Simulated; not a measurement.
Species: the thorium ion Th9+. Configuration: [Hg] 6p1. Calculated with a radial shooting solver on a logarithmic mesh with Libxc functionals: Dirac Kohn-Sham, relativistic LDA (MacDonald-Vosko exchange, VWN5 correlation), spin-unpolarised, spherical densities, finite nucleus; open shells fill j = l - 1/2 first; Fermi nuclear charge, rms radius 5.7848 fm.

Normalised radial functions P(r) = r R(r) (large component), r in bohr:

```
   r/bohr * 5d5/2, o 6s1/2, + 6p3/2 (the largest magnitude, 1.19, reaches the edge; | marks zero, & curves that meet)
0.0007413                             &o
 0.001151                             & o
 0.001773                             & o
 0.002731                             &  o
  0.00424                             &  o
 0.006531                             *+ o
  0.01006                             * &
  0.01562                             o* +
  0.02406                          o  | * +
  0.03706                        o    |   &
  0.05755                           o |+      *
  0.08864                         +   |    o     *
   0.1365                        +    |    &
    0.212                    * o      |   +
   0.3266               *        o    |      +
    0.503                     +       |      *    o
    0.781                    +        | o                        *
    1.203       o                     |             +    *
    1.853             o               |    *              +
    2.877                           o *    +
    4.432                             &
```

5d5/2: eigenvalue -195.94 eV, 2 radial nodes at r = 0.163, 0.449 bohr, <r> = 0.925 bohr, 90 % of the charge inside 1.34 bohr. 6s1/2: eigenvalue -146.19 eV, 5 radial nodes at r = 0.0161, 0.0659, 0.169, 0.373, 0.812 bohr, <r> = 1.43 bohr, 90 % of the charge inside 1.99 bohr. 6p3/2 (empty): eigenvalue -116.06 eV, 4 radial nodes at r = 0.0641, 0.180, 0.415, 0.938 bohr, <r> = 1.66 bohr, 90 % of the charge inside 2.32 bohr.

The run behind this took 0.18 s of wall time on one thread (processor not recorded).
